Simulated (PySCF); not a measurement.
## Does the structure fit the spectrum?

A compound C₇H₁₁OP gives the data below (simulated from a calculation) and was assigned the structure `Cc1pcoc1C(C)C`.

13C{1H} NMR (computed): δ 203.6 (C), 162.3 (C), 146.9 (CH), 32.0 (CH), 28.9 (CH3, 2C), 21.4 (CH3).

1H NMR (300 MHz, computed): δ 7.84 (m, 1H), 2.92 (m, 1H), 2.91 (m, 3H), 1.32 (d, 6H).

- geometry from GFN2-xTB
- shielding tensors at PBE0/pcSseg-1 (GIAO)
- code: PySCF
- no relativistic terms, no solvent, rapidly exchanging positions averaged, one conformer

Chemical shifts δ = σref − σ; 1H (σ = 31.72 ppm) and 13C (σ = 186.93 ppm) against TMS, all at this level.

Question: Compare with the shifts computed for the proposed structure, pairing carbons in order of shift.

Answer: Structure with atom numbers: `[CH3:1][c:2]1[p:3][cH:4][o:5][c:6]1[CH:7]([CH3:8])[CH3:9]`. Each H is labelled by its parent atom.

```
atom  computed for proposal  given list  difference
  C4                  185.0       203.6       -18.6
  C6                  170.0       162.3        +7.7
  C2                  136.1       146.9       -10.8
  C7                   32.4        32.0        +0.4
  C8                   23.3        28.9        -5.6
  C9                   23.3        28.9        -5.6
  C1                   14.2        21.4        -7.2
```

The rms difference is 9.5 ppm and the largest -18.6 ppm at C4 (aromatic CH next to the ring oxygen). The carbon types in order of shift don't match either: CH, C, C, CH, CH3, CH3, CH3 for the proposal against C, C, CH, CH, CH3, CH3, CH3 in the data. The proposal doesn't fit.

Question: Which isomer fits?

Answer: SMILES Cc1occ(C(C)C)p1.

δC 203.6: substituted aromatic carbon next to the ring oxygen. δC 162.3: substituted aromatic carbon. δC 146.9: aromatic CH next to the ring oxygen. δC 32.0: sp3 CH on an aromatic ring; a saturated carbon with 3 carbon neighbours and no heteroatom attached.

Other isomers checked: Cc1cpc(C(C)C)o1 (rms 10.4 ppm); COc1[pH]cc(C)c1C (rms 35.0 ppm).

The data come from this structure; uniqueness wasn't tested.

Splittings by 31P in the carbon and heteronuclear signals aren't shown, as no couplings were computed. Shifts are as computed. Against solution values, carbons near 30 ppm lie about +3 ppm off and those near 130 ppm about +5 ppm. Of 1211 compounds with measured shifts, 218 miss one by over three times the rms of a fit or turn the order of signals round; such compounds aren't used in these exercises. No couplings were computed; multiplicities are counted from neighbouring protons, with m where these are inequivalent, close in shift, in a saturated or five-membered ring or joined by F or P, and br s for small geminal =CH2 splittings.

Cost: 4 timed runs behind this (PBE0/pcSseg-1 NMR shielding; inputs of 20 atoms) took 41 to 49 s of wall time each, on one thread of Arm Neoverse V1 or Arm Neoverse V2. The hosts were shared, so the times are rough.
